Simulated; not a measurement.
A set of 12 reactions (isomerisation), with CCSD(T)/CBS values in kJ/mol:

```csv
reaction,ΔE
`O=C(O)c1ccccc1Br` → `O=C(O)c1cccc(Br)c1`,-23.7
`NC1=C(O)C1` → `C=C(O)C=N`,-190.3
`B[SiH2][SiH](C)F` → `BC([SiH3])[SiH2]F`,-55.5
`O[CH]([SiH3])[GeH3]` → `C[SiH2][GeH2][OH]`,-165.6
`C#CS[SiH3]` → `C1=CS[SiH2]1`,-110.7
`N[SiH](Br)CO` → `CO[SiH](N)Br`,-114.2
`C[Si](C)(C)O` → `C[SiH](C)CO`,221.9
`NC1=C(O)C1` → `CC1=C(O)N1`,60.7
`C=CN[SiH2]S` → `C=CS[SiH2]N`,-0.8
`O/C(=C\F)[SiH2]F` → `F[C@@H]1CO[Si@H]1F`,-109.1
`C#CC(C)F` → `CC1=CC1F`,37.8
`C=C(F)[SiH](O)F` → `O/C(=C\F)[SiH2]F`,180.9
```

Program: an electronic-structure code. Geometries: PBE0-D4/def2-TZVP. ΔE: electronic, gas phase. CCSD(T)/CBS is the MP2 limit (def2-TZVPP, def2-QZVPP) plus CCSD(T) − MP2 in def2-TZVPP, frozen cores. Double bonds are as drawn, so ΔE can hold a change between cis and trans. Functionals use def2-TZVPP. B3LYP here is the variant with VWN-RPA as its local correlation; programs differ in this. For Br, Ge outer-core shells are correlated without core-valence functions, which leaves a few kJ/mol of doubt a bond. Scalar relativity is left out up to krypton. Each species was taken in one conformer, which may not be the lowest.

Problem. Give the mean, mean absolute and largest difference (level minus CCSD(T)/CBS, kJ/mol) for: PBE-D4, PBE0-D4, B3LYP-D4, PBE, r2SCAN, MP2/def2-TZVPP, SCS-MP2/def2-TZVPP, CCSD(T)/def2-TZVPP, HF/def2-QZVPP, MP2/def2-QZVPP, SCS-MP2/def2-QZVPP, HF/CBS(def2), MP2/CBS(def2), CCSD/CBS(def2). (Estimate.)

Solution. The calculation gave: 
```json
{"level": "PBE-D4", "mean": "-0.3", "mean absolute": "12.6", "largest": "-29.6"}
{"level": "PBE0-D4", "mean": "-1.2", "mean absolute": "11.4", "largest": "-30.6"}
{"level": "B3LYP-D4", "mean": "1.2", "mean absolute": "5.2", "largest": "11.7"}
{"level": "PBE", "mean": "-0.2", "mean absolute": "13.0", "largest": "-29.4"}
{"level": "r2SCAN", "mean": "-1.1", "mean absolute": "6.3", "largest": "-21.3"}
{"level": "MP2/def2-TZVPP", "mean": "0.0", "mean absolute": "5.0", "largest": "-14.1"}
{"level": "SCS-MP2/def2-TZVPP", "mean": "0.1", "mean absolute": "4.1", "largest": "11.7"}
{"level": "CCSD(T)/def2-TZVPP", "mean": "-0.1", "mean absolute": "1.6", "largest": "3.2"}
{"level": "HF/def2-QZVPP", "mean": "0.7", "mean absolute": "9.2", "largest": "-21.4"}
{"level": "MP2/def2-QZVPP", "mean": "-0.1", "mean absolute": "5.7", "largest": "-14.4"}
{"level": "SCS-MP2/def2-QZVPP", "mean": "0.1", "mean absolute": "4.2", "largest": "-11.0"}
{"level": "HF/CBS(def2)", "mean": "0.7", "mean absolute": "9.2", "largest": "-21.6"}
{"level": "MP2/CBS(def2)", "mean": "0.1", "mean absolute": "6.0", "largest": "14.1"}
{"level": "CCSD/CBS(def2)", "mean": "0.5", "mean absolute": "1.9", "largest": "3.3"}
```

The largest T1 diagnostic in the set is 0.013, for `C1=CS[SiH2]1` (customary mark 0.02).

CCSD(T)/CBS is a level of theory with its own doubt, and the functionals carry their triple-zeta basis error, so these figures describe this set and don't rank the functionals.

Wall-clock times of runs on species here (8 to 15 atoms): PBE-D4/def2-TZVPP single point (22 runs), 1.2 to 11 s each on 2 to 5 threads, plus one NVIDIA H100 GPU for 2 of the runs; PBE0-D4/def2-TZVPP single point (22 runs), 1.2 to 11 s each on 2 to 5 threads, plus one NVIDIA H100 GPU for 2 of the runs; B3LYP-D4/def2-TZVPP single point (22 runs), 1.9 to 15 s each on 2 to 5 threads, plus one NVIDIA H100 GPU for 2 of the runs; PBE0-D4/def2-TZVP relaxation (22 runs), 14 s to 4 min each on 2 to 5 threads, plus one NVIDIA H100 GPU for 5 of the runs; PBE0-D4/def2-TZVP vibrational analysis (15 runs), 64 s to 5.6 min each on 2 to 5 threads, plus one NVIDIA H100 GPU for 3 of the runs; CCSD(T)/def2-TZVPP single point (22 runs), 5.5 s to 18 min each on 2 to 5 threads, plus one NVIDIA H100 GPU for 5 of the runs. They ran on various AMD EPYC, Arm Neoverse and Intel Xeon processors (where recorded). Some hosts and some GPUs were shared, and the program was a development build.
